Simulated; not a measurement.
`C[SiH](O)[SiH2]O` + `C[SiH2][TeH]` → `C[SiH2][SiH2]O` + `OC[SiH2][TeH]`  (redistribution)

Isolated molecules relaxed with PBE0-D4/def2-TZVP; ΔE leaves out vibrations. CBS: MP2 limit from def2 TZ/QZ plus the TZ coupled-cluster correction, frozen cores. def2 core potentials past Kr. For Te outer-core shells are correlated without core-valence functions, which leaves a few kJ/mol of doubt a bond. One conformer a species, not always the lowest.

`C[SiH](O)[SiH2]O`:

Z-matrix (Å, degrees):
```
C
Si 1 1.861
H 1 1.093 2 110.6
H 1 1.093 2 110.2 3 -119.3
H 1 1.092 2 111.2 3 120.6
O 2 1.656 1 108.8 3 177.2
Si 2 2.354 1 114.6 3 -66.5
H 2 1.494 1 108.7 3 56.6
H 6 0.961 2 114.6 1 145.5
O 7 1.667 2 100.3 1 -139.8
H 7 1.493 2 115.3 1 101.1
H 7 1.495 2 113.9 1 -22.1
H 10 0.958 7 118.3 2 178.8
```

`C[SiH2][TeH]`:

Cartesian coordinates in Å:
```
C -0.621 0.533 0.938
Si -0.252 -0.130 -0.768
Te 2.201 -0.302 -1.223
H -1.701 0.619 1.085
H -0.169 1.517 1.074
H -0.223 -0.135 1.705
H -0.740 0.793 -1.826
H -0.890 -1.459 -0.958
H 2.394 -1.435 -0.028
```

`C[SiH2][SiH2]O`:

```xyz
12

C    -1.823   -0.093    0.547
Si   -0.530   -0.334   -0.792
Si    1.535    0.613   -0.201
O     2.165   -0.076    1.170
H    -2.016    0.970    0.709
H    -1.484   -0.522    1.492
H    -2.765   -0.572    0.272
H    -0.987    0.271   -2.076
H    -0.326   -1.793   -1.041
H     2.487    0.496   -1.346
H     1.382    2.054    0.130
H     2.361   -1.013    1.135
```

`OC[SiH2][TeH]`:

Cartesian coordinates in Å:
```
O -1.042 1.286 1.034
C -0.041 1.105 0.052
Si 0.677 -0.647 -0.007
Te -0.999 -2.410 -0.544
H -0.687 1.033 1.890
H -0.502 1.339 -0.911
H 0.790 1.817 0.179
H 1.158 -1.009 1.356
H 1.819 -0.681 -0.961
H -1.173 -1.834 -2.089
```

```csv
species,MP2/def2-TZVPP energy (Eh)
`C[SiH](O)[SiH2]O`,-771.23596
`C[SiH2][TeH]`,-598.12545
`C[SiH2][SiH2]O`,-696.04934
`OC[SiH2][TeH]`,-673.22927
```

Q: Work out ΔE.

A: ΔE = (-696.04934) + (-673.22927) − (-771.23596) − (-598.12545) = 0.08280 Eh = +2.25 eV. CCSD(T)/CBS gives +2.18 eV.

Largest T1 diagnostic among the species: 0.012.

From PBE to PBE0 (25 % exact exchange), in def2-TZVPP and without D4, ΔE moves by +0.08 eV.

Wall times of runs on species here (9 to 13 atoms): PBE0-D4/def2-TZVPP single point (4 runs), 2.9 to 3.9 s each; PBE0-D4/def2-TZVP relaxation (4 runs), 22 to 71 s each; PBE0-D4/def2-TZVP vibrational analysis (2 runs), 2.1 to 2.2 min each; CCSD(T)/def2-TZVPP single point (4 runs), 1.9 to 4.4 min each. They ran on 2 to 4 threads of Arm Neoverse V1 or Arm Neoverse V2 (where recorded). Some hosts were shared, so the times are rough. The program was a development build.
